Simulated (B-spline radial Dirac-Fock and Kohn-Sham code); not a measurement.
Subshell photoionisation cross sections of Bk²⁺ against photon energy

System: Bk²⁺, [Rn] 5f9.

Input file task.json (cfg lists n, l and occupation; rrms is the nuclear radius in fm):

```json
{"items": [{
  "Z": 97,
  "q": 2,
  "cfg": [[1, 0, 2], [2, 0, 2], [2, 1, 6], [3, 0, 2], [3, 1, 6], [3, 2, 10], [4, 0, 2], [4, 1, 6], [4, 2, 10], [4, 3, 14], [5, 0, 2], [5, 1, 6], [5, 2, 10], [5, 3, 9], [6, 0, 2], [6, 1, 6]],
  "A": 247,
  "rrms": 5.8153,
  "do": ["binding", "quiet", "photo", "scan"],
  "hv": [56.7, 300, 1253.6, 1920.0, 2000, 2910.0, 2984.4, 6130.0, 6320.0, 8047.8, 9770.0, 10800.0, 30000, 59318.2, 65100.0, 100000]
}]}
```

Run with: `python xray_run.py task.json out`

These are calculated numbers from a radial atomic solver; the model is the independent-particle Dirac-Slater model, thresholds from Dirac-Fock. Values are in kb; a dash marks an energy below the computed threshold. Values for outer subshells far above threshold carry numerical ripple of a few per cent.

```csv
hν (eV),1s,2s,4d5/2,5d3/2,5d5/2
300,–,–,–,108,160
1253.6,–,–,312,49.5,74.9
1920,–,–,183,26.3,37.9
2000,–,–,172,24.5,35.3
2910,–,–,86.5,12.5,17.3
2984.4,–,–,82.2,11.9,16.4
6130,–,–,15.3,2.35,3.06
6320,–,–,14.1,2.18,2.83
8047.8,–,–,7.37,1.17,1.49
9770,–,–,4.23,0.690,0.862
10800,–,–,3.15,0.521,0.643
30000,–,2.89,0.114,0.0216,0.0241
59318.2,–,0.765,0.00975,0.00206,0.00210
65100,–,0.628,0.00691,0.00148,0.00149
100000,–,0.243,0.00138,0.000315,0.000301
```

At 100000 eV the multipoles beyond E1 give 6.7 % of 2s, 53.5 % of 4d5/2, 50.3 % of 5d3/2, 53.4 % of 5d5/2.
